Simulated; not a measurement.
Species: Os5+. Configuration: [Xe] 4f14 5d3 (the NIST ground configuration).

Method: scalar-relativistic Kohn-Sham, PBEsol, spin-polarised, spherical densities, finite nucleus; open shells are filled with parallel spins first (spin-orbit coupling, left out, can overturn this in heavy ions); Fermi nuclear charge, rms radius 5.4126 fm; computed with a radial shooting solver on a logarithmic mesh with Libxc functionals.

Energy parts (eV):
| part | energy |
|---|---|
| total | -469131.70 |
| kinetic | 519728.16 |
| electron-nucleus | -1158196.93 |
| Hartree | 178351.81 |
| exchange-correlation | -9014.74 |

Orbitals (lengths in bohr, moments of r in powers of bohr; <r^-3> diverges for s and p1/2; r(max) is where P^2 peaks; r(90%) holds 90 % of the orbital's charge):
orbital  occ.  eigenvalue (eV)  <r^-3>   r(max)      <r^2>  r(90%)
1s down     1        -73882.26       -  0.01103  0.0004338  0.0324
1s up       1        -73882.26       -  0.01103  0.0004338  0.0324
2s up       1        -12920.76       -  0.06342   0.006646   0.116
2s down     1        -12920.53       -  0.06342   0.006646   0.116
2p up       3        -11263.67   21890  0.05220   0.005533   0.110
2p down     3        -11263.49   21890  0.05220   0.005533   0.110
3s up       1        -3054.710       -   0.1788    0.04302   0.284
3s down     1        -3054.624       -   0.1788    0.04302   0.284
3p up       3        -2567.921    4931   0.1774    0.04390   0.291
3p down     3        -2567.825    4931   0.1774    0.04390   0.291
3d up       5        -2022.973   625.8   0.1444    0.03638   0.273
3d down     5        -2022.811   625.8   0.1444    0.03638   0.273
4s up       1        -693.6705       -   0.4049     0.2106   0.620
4s down     1        -693.4551       -   0.4049     0.2106   0.620
4p up       3        -533.9104    1163   0.4252     0.2401   0.667
4p down     3        -533.7044    1163   0.4252     0.2401   0.667
4d up       5        -335.3386   127.4   0.4346     0.2769   0.732
4d down     5        -335.0922   127.4   0.4346     0.2766   0.731
5s up       1        -153.7715       -   0.9121      1.113    1.42
5s down     1        -151.9145       -   0.9086      1.101    1.41
4f up       7        -114.6010   22.99   0.4052     0.3788   0.906
4f down     7        -114.1751   23.11   0.4051     0.3742   0.899
5p up       3        -112.2766   189.6    1.024      1.460    1.64
5p down     3        -109.9180   193.9    1.019      1.443    1.63
5d up       3         -63.5139   13.71    1.274      2.467    2.17
5d down     0         -60.6594   13.93    1.264      2.477    2.18

The highest occupied level is 5d up at -63.514 eV. The density falls to 0.001 e/bohr^3 at r = 2.97 bohr. The spin density at the nucleus is -19.72 e/bohr^3 (1s -0.20, 2s -1.67, 3s 0.04, 4s 1.66, 5s -19.56). Summed over all electrons, <r^2> = 28.98 bohr^2, which gives a Langevin (diamagnetic) susceptibility term of -23 x 10^-6 cm^3/mol. For comparison, the ionisation energy in NIST's Atomic Spectra Database is 70 eV (theoretical). In exact Kohn-Sham theory the highest level is minus the ionisation energy, but local and semilocal functionals leave it too shallow, through self-interaction and a potential that decays too fast; potentials with the right tail come closer.

Timing: the calculation behind this took 0.3 s of wall time on one thread (processor not recorded).
